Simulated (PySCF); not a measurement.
Ligands exchanged one at a time, In Cl-N(CH3)2. Isolated molecules, 0 K electronic values unless said otherwise. One relaxed conformer stands for each flexible species; it need not be the lowest. Strings in code marks are SMILES.

All values below come from PBE-D3(BJ)/def2-TZVP // PBE0-D3(BJ)/def2-SVP (PySCF). All candidates: neutral, multiplicity 1. Excitations are Tamm–Dancoff values on a coarser integration grid. The basis has no diffuse functions, so Rydberg states are missing or too high.

```yaml
brightest of the four lowest singlets (TDA): 4.05 eV
S1 excitation (TDA): 2.71 eV
LUMO: -2.22 eV
```

Task: Identify which member has these values.
A) `C[N](C)[In]([Cl])[N](C)C` (C–N–In–Cl torsion -4°, Cl–In–N–C torsion 4°)
B) `C[N](C)[In]([N](C)C)[N](C)C`
C) `C[N](C)[In]([Cl])[Cl]` (C–N–In–Cl torsion 180°)

Result: A, `C[N](C)[In]([Cl])[N](C)C` (C–N–In–Cl torsion -4°, Cl–In–N–C torsion 4°). The others give `C[N](C)[In]([Cl])[Cl]` (C–N–In–Cl torsion 180°): 4.18 eV, 2.57 eV, -3.06 eV; `C[N](C)[In]([N](C)C)[N](C)C`: 3.87 eV, 2.94 eV, -1.62 eV
